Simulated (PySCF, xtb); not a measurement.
In(Cl)3(SH2) (Cl3H2InS), SMILES S.[Cl][In]([Cl])[Cl] (of its parts, which are bonded in the computed structure), neutral, multiplicity 1.

Harmonic wavenumbers (cm⁻¹) from xtb with GFN2-xTB at its own minimum, in rising order: 27, 58, 68, 81, 86, 92, 154, 266, 306, 316, 366, 388, 1114, 2390, 2391.

Task: What does PBE-D3(BJ)/def2-SVP run with PySCF give at its own minimum? (An estimate is asked for; the answer gives what the named calculation found.)

Result: 46, 59, 84, 89, 105, 163, 178, 316, 357, 371, 423, 458, 1140, 2572, 2595. Paired by order, the mean absolute difference is 57 cm⁻¹ and the zero-point energies are 11.6 and 12.8 kcal/mol.
